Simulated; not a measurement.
Species: Cm2+. Configuration: [Rn] 5f6 7s2 (not the ground configuration). Method: scalar-relativistic Kohn-Sham, PBE, spin-unpolarised, spherical densities, finite nucleus; Fermi nuclear charge, rms radius 5.8153 fm; computed with a radial shooting solver on a logarithmic mesh with Libxc functionals.

X-ray form factor f0, the Fourier transform of the density (f0(0) = 94):

| sin(theta)/lambda (1/angstrom) | f0 (electrons) |
|---|---|
| 0.05 | 92.775 |
| 0.1 | 89.568 |
| 0.15 | 85.328 |
| 0.2 | 80.788 |
| 0.25 | 76.297 |
| 0.3 | 71.996 |
| 0.4 | 64.251 |
| 0.5 | 57.788 |
| 0.6 | 52.411 |
| 0.8 | 43.866 |
| 1 | 37.350 |
| 1.25 | 31.080 |
| 1.5 | 26.077 |
| 2 | 18.856 |

Time and hardware: the calculation behind this took 0.23 s of wall time on one thread (processor not recorded).
